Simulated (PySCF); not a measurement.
From one molecule to another.

First species: C6H3Cl2F.
Atom-mapped SMILES: `[F:1][CH2:2][C:3]#[C:4][C:5]#[C:6][CH:7]([Cl:8])[Cl:9]` (hydrogens: H10, H11 on C2; H12 on C7)

Second species: C5H10O2Si.
SMILES: `C=C[C@]1(O)C[Si@@H](O)C1`

Levels: CAM-B3LYP/def2-SVPD for dipole moment, HOMO energy, LUMO energy, HOMO–LUMO gap, static isotropic polarisability and electronic spatial extent ⟨r²⟩ about the centre of nuclear charge; TDDFT CAM-B3LYP/def2-SVPD for lowest singlet excitation; TDA CAM-B3LYP/def2-SVPD for lowest triplet excitation (Tamm–Dancoff); GFN2-xTB for rotational constant A and rotational constant C. Geometries: GFN2-xTB. All species are isolated and taken at one optimised geometry, non-relativistic unless stated; the electronic structure was computed with PySCF and density fitting.

Dipoles, sizes and rotational constants follow the conformer. The torsions of the flexible species, by atom-mapped SMILES:
- `[CH2:1]=[CH:2][C@:3]1([OH:4])[CH2:5][Si@@H:6]([OH:7])[CH2:8]1`: C1–C2–C3–O4 -7°, H–O4–C3–C2 -55°, H–O7–Si6–C5 48°

| property | column X | column Y |
| --- | --- | --- |
| dipole moment | 1.77 D | 1.14 D |
| HOMO energy | -8.71 eV | -9.01 eV |
| LUMO energy | 0.98 eV | -0.85 eV |
| HOMO–LUMO gap | 9.69 eV | 8.16 eV |
| lowest singlet excitation | 6.89 eV | 4.28 eV |
| lowest triplet excitation (Tamm–Dancoff) | 4.49 eV | 3.64 eV |
| static isotropic polarisability | 90.7 au | 113.4 au |
| electronic spatial extent ⟨r²⟩ about the centre of nuclear charge | 1258 bohr² | 3268 bohr² |
| rotational constant A | 4.106 GHz | 2.847 GHz |
| rotational constant C | 0.992 GHz | 0.295 GHz |

(1) Which column belongs to which species?

(2) How does each property change from the first species to the second?

## Answers

(1) Column X is the second species and column Y the first. The first has 12 atoms and 82 electrons, the second 18 and 70.

(2) dipole moment +0.63 D; HOMO energy +0.30 eV; LUMO energy +1.83 eV; HOMO–LUMO gap +1.53 eV; lowest singlet excitation +2.61 eV; lowest triplet excitation (Tamm–Dancoff) +0.85 eV; static isotropic polarisability -22.7 au; electronic spatial extent ⟨r²⟩ about the centre of nuclear charge -2010 bohr²; rotational constant A +1.259 GHz; rotational constant C +0.697 GHz.

On the first: The dipole matches unit charges of opposite sign 0.24 Å apart (1 e·Å = 4.8032 D). S1 lies 3.88 eV below the HOMO–LUMO gap; its leading configuration is HOMO→LUMO, weight 0.90.

On the second: In atomic units the dipole is 0.70 e·bohr (1 au = 2.5417 D). The vertical singlet–triplet gap S1 − T1 is 2.40 eV (TDDFT singlet less Tamm–Dancoff triplet; S1: HOMO→LUMO, weight 0.72; T1: HOMO→LUMO+1, weight 0.56).

Of two timed runs behind this (TDDFT CAM-B3LYP/def2-SVPD; inputs of 12 to 18 atoms), the shorter needed 2.2 min of wall time and the longer 2.3 min, on one thread of Arm Neoverse N1 or Intel Xeon at 2.5 GHz. The hosts were shared with other jobs, which can slow a run.
